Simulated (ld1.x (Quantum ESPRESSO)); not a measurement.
Values are calculated unless marked as measured or tabulated.
# Pseudopotentials across the periodic table

Generated with ld1.x 7.5 (TM, RRKJ, ultrasoft, PAW), atompaw 4.2 or ONCVPSP 4.0.1. The cutoff is in Ry: for ld1.x and atompaw files where the sum of valence levels is converged to 10 mRy in a Bessel basis, for ONCV files where the hardest occupied wave has 1 mHa per electron of residual kinetic energy. The error is the largest all-electron minus pseudo excitation energy over each file’s own test configurations (ionisations up to +4, promotions, holes and added fractions of an electron), all of which were solved. The labels leave out finer settings (local radius, basis sizes, second energies), which also bear on the numbers. Spin-polarised tests are not counted. The rows are a selection from randomly drawn settings: files with unsolved tests, undetermined cutoffs or missed reference levels are left out.

A true bound ghost makes a file unfit for plane-wave use even where its test errors are small: the radial tests pick states by their node count and pass the ghost by.

```tsv
element	potential	cutoff (Ry)	largest error (meV)	bound ghosts
As	ultrasoft, LDA (PZ), scalar-relativistic, rc 1.80/2.10 (sp), local smoothed, core correction yes, reference 4s2 4p2.75	12	-89	none
Te	ultrasoft, PBE, fully relativistic, rc 1.70/2.20/1.25 (spd), local smoothed, core correction no, reference 4d10 5s2 5p3	100	-51	s
Np	TM semilocal, Wu–Cohen, scalar-relativistic, rc 2.95/4.20/3.15/1.15 (spdf), local s, core correction no, reference 5f4 6d1 7s2 7p0	140	+331	none
```

Q: Fill in the row for Au: TM, BLYP, scalar-relativistic, rc 2.15/2.90/2.40 (spd), local smoothed, core correction no, reference 5d10 6s0 6p0.

A: cutoff 40 Ry, largest error -524 meV, bound ghosts: none.

Q: Fill in the row for Co: TM, PBE, scalar-relativistic, rc 2.35/2.90/1.75 (spd), local s, core correction no, reference 3d8 4s1 4p0.

A: cutoff 90 Ry, largest error -737 meV, bound ghosts: none.

Cost: 5 timed runs behind this took 1.4 to 3.3 s of wall time each (median 2.4 s), on one thread (processor not recorded).
